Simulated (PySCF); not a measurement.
# Two-component Hartree-Fock for Np⁷⁶⁺ (neptunium, charge +76)

Start: [Ne] 3s2 3p5; 3p1/2 filled at m_j = +1/2; 3p3/2 filled at m_j = -3/2, -1/2, +1/2, +3/2. Calculated with PySCF 2.14 in an even-tempered Gaussian basis (17 s from 30 bohr⁻², ratio 2.4; 15 p from 39 bohr⁻², ratio 2.4; 4 d from 130 bohr⁻², ratio 2.6; 4 f from 200 bohr⁻², ratio 2.6): generalised Hartree-Fock with the X2C-1e Hamiltonian and a Gaussian nucleus; one run each with spin-orbit coupling (SO) screened by Boettger's factors, then bare. This is a chosen level, not necessarily the ground level.

| spinor shell | electrons | ε, screened SO (eV) | ε, bare SO (eV) | weight of nominal j (bare SO) | rms radius, bare SO (bohr) |
| --- | --- | --- | --- | --- | --- |
| 1s1/2 | 2 | -126213.7 | -126210.5 | 1.000 | 0.0150 |
| 2s1/2 | 2 | -29190.9 | -29190.1 | 1.000 | 0.0602 |
| 2p1/2 | 2 | -28424.4 | -28514.5 | 1.000 | 0.0502 |
| 3s1/2 | 2 | -11542.6 | -11542.4 | 1.000 | 0.147 |
| 3p1/2 | 1 | -11257.1 | -11280.5 | 1.000 | 0.138 |
| 3p3/2 | 4 | -10148.7 | -10142.8 | 1.000 | 0.154 |

Q: Where does 2p3/2 lie, and what is the 2p spin-orbit splitting (bare SO)?

A: At -24302.8 eV, 4211.7 eV above 2p1/2.

```json
{"quantity": "E (hartree)", "screened SO": "-21501.67735", "bare SO": "-21505.28749"}
{"quantity": "M_J", "screened SO": "1/2", "bare SO": "1/2"}
{"quantity": "⟨J²⟩", "screened SO": "0.750", "bare SO": "0.750"}
{"quantity": "⟨L²⟩", "screened SO": "2.116", "bare SO": "2.122"}
{"quantity": "⟨S²⟩", "screened SO": "0.865", "bare SO": "0.871"}
```

Each row is a mean over spinors that exchange with the open shell spreads.

Breit and QED terms are absent; they matter most for the inner s and p1/2 levels.

Densities and radii are taken from the X2C orbitals without a picture-change correction, which distorts them close to the nucleus.
